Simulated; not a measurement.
Species: Kr+. Configuration: [Ar] 3d10 4s2 4p5. All-electron calculation, scalar-relativistic Kohn-Sham, r2SCAN, spin-polarised, spherical densities, finite nucleus; open shells are filled with parallel spins first; meta-GGA in the generalised Kohn-Sham scheme; Fermi nuclear charge, rms radius 4.1884 fm. Program: a radial shooting solver on a logarithmic mesh with Libxc functionals.

Normalised radial functions P(r) = r R(r), r in bohr:

r         3p down  4s down  4p down
0.006017   0.0194   0.0969   0.0059
0.006893   0.0249   0.1068   0.0075
0.007834   0.0313   0.1163   0.0094
0.008976   0.0398   0.1267   0.0120
0.01028    0.0506   0.1369   0.0152
0.01169    0.0633   0.1461   0.0190
0.01339    0.0799   0.1549   0.0241
0.01522    0.0992   0.1618   0.0299
0.01744    0.1243   0.1668   0.0374
0.01998    0.1549   0.1688   0.0466
0.0227     0.1894   0.1668   0.0569
0.02601    0.2328   0.1597   0.0700
0.0298     0.2837   0.1462   0.0852
0.03387    0.3386   0.1268   0.1017
0.0388     0.4041   0.0982   0.1213
0.04446    0.4758   0.0610   0.1427
0.05053    0.5470   0.0182   0.1638
0.05789    0.6232  -0.0346   0.1863
0.06579    0.6907  -0.0891   0.2061
0.07538    0.7511  -0.1486   0.2233
0.08636    0.7910  -0.2048   0.2340
0.09815    0.8004  -0.2487   0.2352
0.1125     0.7699  -0.2786   0.2237
0.1288     0.6869  -0.2836   0.1958
0.1464     0.5540  -0.2596   0.1525
0.1678     0.3516  -0.1998   0.0878
0.1907     0.1070  -0.1118   0.0110
0.2184    -0.1983   0.0097  -0.0830
0.2503    -0.5293   0.1476  -0.1815
0.2844    -0.8366   0.2749  -0.2680
0.3259    -1.1259   0.3858  -0.3404
0.3734    -1.3434   0.4484  -0.3789
0.4243    -1.4586   0.4460  -0.3739
0.4862    -1.4745   0.3692  -0.3184
0.557     -1.3857   0.2183  -0.2114
0.633     -1.2251   0.0227  -0.0704
0.7253    -1.0025  -0.2169   0.1089
0.8243    -0.7752  -0.4447   0.2895
0.9444    -0.5461  -0.6597   0.4757
1.082     -0.3534  -0.8187   0.6356
1.23      -0.2163  -0.8996   0.7457
1.409     -0.1172  -0.9067   0.8081
1.614     -0.0572  -0.8401   0.8110
1.835     -0.0261  -0.7271   0.7638
2.102     -0.0099  -0.5777   0.6720
2.408     -0.0033  -0.4237   0.5529
2.737     -0.0010  -0.2928   0.4318
3.135     -0.0002  -0.1805   0.3088
3.564     0.0000  -0.1040   0.2091
4.083     0.0000  -0.0513   0.1268
4.678     0.0000  -0.0222   0.0698
5.316     0.0000  -0.0088   0.0360
6.091     0.0000  -0.0028   0.0158

3p down: eigenvalue -211.50 eV, 1 radial node at r = 0.200 bohr, <r> = 0.540 bohr, 90 % of the charge inside 0.822 bohr. 4s down: eigenvalue -34.298 eV, 3 radial nodes at r = 0.0531, 0.216, 0.642 bohr, <r> = 1.55 bohr, 90 % of the charge inside 2.29 bohr. 4p down: eigenvalue -19.384 eV, 2 radial nodes at r = 0.194, 0.669 bohr, <r> = 1.83 bohr, 90 % of the charge inside 2.77 bohr.

Timing: the calculation behind this needed 0.15 s (wall time) on one thread (processor not recorded).
